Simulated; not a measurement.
**What each rung costs, and what it gives**

Saddle point of CH10O2Si2, closed shell (Si₂H₆O ([SiH3][O][SiH3]) + CH₄O ([CH3][OH]) → CH₈O₂Si₂ ([CH3][O][SiH2][O][SiH3]) + H₂; bonds formed: Si1–O8, H2–H7; bonds broken: Si1–H2, H7–O8), PBE0-D4/def2-TZVP structure:

```xyz
15
angstrom
Si -0.5975 0.4047 0.3258
H 0.8306 0.7296 -0.6855
O -1.4503 0.0210 -1.0252
Si -1.0974 0.1555 -2.6268
H -0.5446 1.8291 0.7488
H -1.4747 -0.2344 1.3569
H 1.3097 0.0535 0.1457
O 0.8412 -0.5669 0.9275
C 1.2365 -0.7073 2.2919
H -2.3146 -0.2514 -3.3708
H -0.7445 1.5522 -2.9918
H 0.0279 -0.7418 -2.9962
H 1.7415 0.1964 2.6379
H 1.9006 -1.5663 2.3780
H 0.3357 -0.8739 2.8837
```

Barriers are electronic and count from the start structure reached by relaxing down the imaginary mode.

Computed with an electronic-structure code (basis: as named in each row); correlated methods freeze the cores. B3LYP uses VWN-RPA correlation. Extrapolation: Hartree–Fock as exp(−7.88 √X), correlation as X^−2.97.

Times are rough, for one single point on 8 threads of a shared host (Arm Neoverse V2).

The estimate by CCSD(T) at an estimated basis limit (MP2 extrapolated from triple and quadruple zeta, plus CCSD(T) − MP2 in triple zeta) is 1.525 eV.

```
      method       basis  time (s)  barrier (eV)  method less estimate
          HF      STO-3G   under 1         2.867                 1.342
      PBE-D4      STO-3G   under 1         1.025                -0.500
       SPW92    def2-SVP   under 1         0.868                -0.658
    B3LYP-D4       6-31G   under 1         1.756                 0.231
      PBE-D4    def2-SVP   under 1         1.211                -0.314
     PBE0-D4    def2-SVP   under 1         1.394                -0.131
       SPW92  def2-TZVPP         1         0.895                -0.631
      PBE-D4  def2-TZVPP         1         1.219                -0.306
     BLYP-D4  def2-TZVPP         1         1.384                -0.141
    B3LYP-D4  def2-TZVPP         2         1.489                -0.036
    BHLYP-D4  def2-TZVPP         2         1.668                 0.143
     PBE0-D4  def2-TZVPP         2         1.369                -0.156
CAM-B3LYP-D4  def2-TZVPP         2         1.510                -0.015
   r2SCAN-D4  def2-TZVPP         3         1.314                -0.211
     wB97M-V    def2-SVP         3         1.463                -0.063
  r2SCAN0-D4  def2-TZVPP         3         1.421                -0.104
      B2PLYP  def2-TZVPP         4         1.547                 0.022
  RPA on PBE  def2-TZVPP         4         1.575                 0.050
    PBE-QIDH  def2-TZVPP         4         1.473                -0.052
     CCSD(T)    def2-SVP         5         1.684                 0.158
     wB97X-V  def2-TZVPP         5         1.517                -0.009
     wB97M-V  def2-TZVPP         6         1.472                -0.054
      B97M-V  def2-TZVPP         6         1.388                -0.137
         MP2  def2-QZVPP        18         1.463                -0.062
     CCSD(T)  def2-TZVPP       190         1.543                 0.018
```

All methods are single points on the PBE0-D4 structures.

No T1 diagnostic of these runs exceeds 0.013.

Labels in which every atom is bracketed show which atoms are joined, not bond orders.
